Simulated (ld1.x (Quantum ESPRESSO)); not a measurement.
LDA (PZ) PAW dataset for Sb (Z = 51), fully relativistic all-electron reference.

ld1.x (Quantum ESPRESSO) 7.5 input, shortened:

```
&input
   title='Sb', zed=51., rel=2, dft='PZ', iswitch=3,
   config='[Kr] 4d10 5s2 5p2', rel_dist='average'
 /
 &inputp
   pseudotype=3, lpaw=.true., tm=.true., lloc=-1, rcloc=1.85,
   nlcc=.true., new_core_ps=.true.,
   which_augfun='BESSEL', rmatch_augfun=0.80
 /
6
5S  1  0   2.00   0.00  1.75  2.20  0.0
5S  1  0   0.00   0.55  1.75  2.20  0.0
5P  2  1   2.00   0.00  1.65  1.95  0.0
5P  2  1   0.00   0.05  1.65  1.95  0.0
4D  3  2  10.00   0.00  0.90  1.25  0.0
4D  3  2   0.00  -0.35  0.90  1.25  0.0
 &test
   configts(1)='4d10 5s2 5p2'
 /
```

Open shells are filled in proportion to 2j + 1 (rel_dist='average').

All-electron outer shells of the reference configuration (LDA (PZ), scalar-relativistic, ld1.x):

```
shell  level (eV)  outermost node (bohr)  outermost maximum (bohr)
   4p     -110.17                   0.39                      0.76
   4d      -42.09                   0.38                      0.84
   5s      -20.96                   0.95                      1.86
   5p      -12.23                   1.04                      2.24
```

Results:

- Configuration tests: test run stopped at test 6 of 7 (negative rho)

The ghost test of this file was not conclusive.

Generation and tests took about 2.6 s on one core of a shared server CPU.
